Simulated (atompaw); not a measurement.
**Building the PAW (atompaw) potential for carbon (C) (PBE, scalar-relativistic).**

```json
{
  "Element": "carbon (C)",
  "Generator": "atompaw 4.2.0.5",
  "Type": "PAW",
  "Functional": "PBE",
  "Relativity": "scalar-relativistic",
  "Frozen core": "[He]",
  "Valence charge": "4",
  "Reference configuration": "2s2 2p1.5 (charge +0.5)",
  "Partial waves": "2s (bound): rc 0.85 bohr; 2s channel at -0.7 Ry: rc 2.60 bohr; 2p (bound): rc 2.60 bohr; 2p channel at 4 Ry: rc 2.60 bohr",
  "Local potential": "troulliermartins scheme with l = 2 at -0.5 Ry, radius 1.75 bohr",
  "Core correction": "smooth core density matched at 1.75 bohr",
  "Augmentation charge": "besselshape compensation charge, radius 2.20 bohr; PAW radius 2.60 bohr; waves and projectors: custom polynom2 7 10 vanderbiltortho"
}
```

(1) Does this generation succeed?

Results:

(1) No. atompaw 4.2.0.5 stopped with "atompaw: The overlap operator has at least one negative eigenvalue!": the overlap operator built from these waves and projectors is not positive definite.

Timing: the atompaw run behind this lasted 0.33 s of wall time on one thread (processor not recorded).
